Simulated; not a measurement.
```yaml
crystal:
  periodic: [false, false, false]
  atoms:
    - {symbol: C, position_ang: [0.779998, -1.571357, -0.097473]}
    - {symbol: C, position_ang: [0.132693, -0.246450, -0.021053]}
    - {symbol: C, position_ang: [0.481509, 0.944142, -0.424236]}
    - {symbol: C, position_ang: [-0.463947, 1.958203, -0.043687]}
    - {symbol: O, position_ang: [-0.405669, 2.929507, -0.301933]}
    - {symbol: O, position_ang: [-1.463639, 1.337788, 0.604509]}
    - {symbol: C, position_ang: [-1.192155, -0.140452, 0.563252]}
    - {symbol: O, position_ang: [-2.032492, -0.867226, 1.209143]}
    - {symbol: H, position_ang: [0.793099, -2.063307, 0.677022]}
    - {symbol: H, position_ang: [1.539167, -1.465492, -0.899051]}
    - {symbol: H, position_ang: [0.137189, -2.234019, -0.853034]}
    - {symbol: H, position_ang: [1.543045, 1.061076, -1.189801]}
basis:
  gaussian: {orbitals: aug-cc-pVDZ}
hamiltonian: {xc: {name: r2SCAN0}, dispersion: d4}
scf: {lower_state_search: off}
relax: {f_tol: 0.0001, max_steps: 1}
output: {forces: true}
```

```sh
$ dft run in.yaml --threads 2 --pin off --events-out ev --progress --plain --max-ram 32768MiB --backend cuda --devices 0, --max-vram 18GiB
```

Shortened log:

```
Functional definition: r2SCAN0
1924 factors; their error is unknown
mean field evaluation 1: about -11369.5399 eV, gradient 7.1e1 eV
mean field evaluation 2: about -11367.4419 eV, gradient 8.0e1 eV
mean field evaluation 4: about -11379.7060 eV, gradient 5.3e0 eV
mean field evaluation 8: about -11379.7670 eV, gradient 1.9e-1 eV
mean field evaluation 16: about -11379.7781 eV, gradient 8.7e-4 eV
mean field -11379.77813804 eV, -418.1991330823 hartree, gradient 3.1e-6 eV, S^2 0.000000; 0 other end points of the search recorded, 0 dependent functions left out
reference -11379.77816321 eV, -418.1991340071 hartree; 29, 29 occupied and 191, 191 virtual orbitals, 1924 factors
relax step   1: F+E_penalty+E_count = -11379.86657514 eV  Δ(F+E_penalty+E_count) = +0.000e0 eV  max|allowed force component| = 3.215e1 eV/Å  Δτ_max = 0.0000 Å  (20 SCF iters, accepted)
Error: geometry relaxation did not converge after 1 steps: max|allowed force component| = 3.21e1 eV/Å (threshold 1.0e-4). Raise `relax.max_steps` over both its present limit and 1, loosen `relax.f_tol`, or start from a geometry closer to equilibrium. Where this run's directory can be resumed (`checkpoint.write`), a resume goes on for up to `relax.max_steps` more
```

(1) Something in this input is off. What?

Answers

(1) The relaxation is allowed too few steps for its threshold. No converged result was reached.

The run that failed lasted 8 s of wall time on one NVIDIA H100 GPU, with 2 threads of AMD EPYC 7R13. The host and GPU were shared, so the time is rough. The program was a development build.
